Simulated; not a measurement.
`N[SiH](O)C=S` + `N[SiH](O)Cl` → `N[Si@H](Cl)O[Si@@H](N)O` + `C=S`  (ligand exchange at the Si–C bond)

Computed with an electronic-structure code on PBE0-D4/def2-TZVP structures; ΔE is electronic, products minus reactants. CBS: MP2 limit from def2 TZ/QZ plus the TZ coupled-cluster correction, frozen cores. This one scheme is used for every species. Functionals use def2-TZVPP. B3LYP here is the variant with VWN-RPA as its local correlation; programs differ in this. One conformer a species, not always the lowest.

| level | ΔE (kJ/mol) | difference from CCSD(T)/CBS |
| --- | --- | --- |
| PBE-D4 | -114.1 | 15.5 |
| r2SCAN-D4 | -127.7 | 1.9 |
| PBE0-D4 | -121.9 | 7.7 |
| B3LYP-D4 | -132.0 | -2.4 |
| ωB97X-V | -128.9 | 0.7 |
| ωB97M-V | -128.8 | 0.8 |
| B2PLYP | -129.5 | 0.1 |
| PBE | -110.9 | 18.7 |
| r2SCAN | -126.3 | 3.3 |
| PBE0 | -118.7 | 10.9 |
| B3LYP | -127.2 | 2.4 |
| HF/def2-TZVPP | -146.9 | -17.3 |
| MP2/def2-TZVPP | -129.4 | 0.2 |
| SCS-MP2/def2-TZVPP | -132.0 | -2.4 |
| CCSD/def2-TZVPP | -133.4 | -3.8 |
| CCSD(T)/def2-TZVPP | -130.3 | -0.7 |
| HF/def2-QZVPP | -149.1 | -19.5 |
| MP2/def2-QZVPP | -129.8 | -0.2 |
| SCS-MP2/def2-QZVPP | -132.2 | -2.6 |
| HF/CBS(def2) | -149.4 | -19.8 |
| MP2/CBS(def2) | -128.7 | 0.9 |
| CCSD/CBS(def2) | -132.7 | -3.1 |
| CCSD(T)/CBS | -129.6 | 0 |

Largest T1 diagnostic among the species: 0.016.

In def2-TZVPP, CCSD(T) changes the Hartree–Fock value by +16.6 kJ/mol (the triples alone add +3.1 kJ/mol) and MP2 changes it by +17.5 kJ/mol. The D4 term adds −4.8 kJ/mol with B3LYP and −3.2 kJ/mol with PBE0; it sums over pairs of atoms, weighted by their polarisabilities, and B3LYP, whose exchange is more repulsive, gets the larger term.

CCSD(T)/CBS has its own doubt, a few kJ/mol and more with outer-core shells, so smaller differences from it don't rank the levels.

Wall times of runs on species here (4 to 14 atoms): PBE-D4/def2-TZVPP single point (4 runs), 0.7 to 4.5 s each on 2 to 4 threads, plus one NVIDIA H100 GPU for one of the runs; wB97X-V/def2-TZVPP single point (4 runs), 1.9 to 11 s each on 2 to 4 threads, plus one NVIDIA H100 GPU for one of the runs; CCSD(T)/def2-QZVPP single point, 19 s on 2 threads; PBE0-D4/def2-TZVP vibrational analysis (3 runs), 12 s to 2.3 min each on 2 to 4 threads. They ran on AMD EPYC 7R13 or Arm Neoverse V1 (where recorded). Some hosts and some GPUs were shared, and the program was a development build.
